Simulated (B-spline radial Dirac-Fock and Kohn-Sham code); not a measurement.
Model: Dirac-Fock (average of configuration) total-energy differences with a finite nucleus, the Breit interaction including its frequency dependence, and self-energy and vacuum-polarisation corrections. Program: a radial atomic solver. The model has no electron correlation.

**Question.** An atom or ion in its tabulated ground configuration has these computed binding energies (the last is its least bound level). Which is it?

| level | binding energy (eV) |
| --- | --- |
| 1s | 32803.1 |
| 2s | 5907.8 |
| 2p1/2 | 5581.3 |
| 2p3/2 | 5308.5 |
| 3s | 1878.7 |
| 3p1/2 | 1745.1 |
| 3d | 1464.2 |

**Answer.** Te²⁶⁺: Z = 52 with 26 electrons, [Ar] 3d8. The hydrogen-like estimate √(E/Ry) = 49.1 for the K level lies 2.9 below Z (screening lowers it, relativity raises it); the outermost level, at 1464.2 eV, points to the charge.

**Question.** An atom or ion in its tabulated ground configuration has these computed binding energies (the last is its least bound level). Which is it?

| level | binding energy (eV) |
| --- | --- |
| M1 | 6388.6 |
| M2 | 6013.8 |
| M3 | 5081.3 |
| N3 | 1709.0 |
| O1 | 910.1 |
| O2 | 833.3 |
| O3 | 762.0 |

**Answer.** Np²⁵⁺: Z = 93 with 68 electrons, [Xe] 4f14.
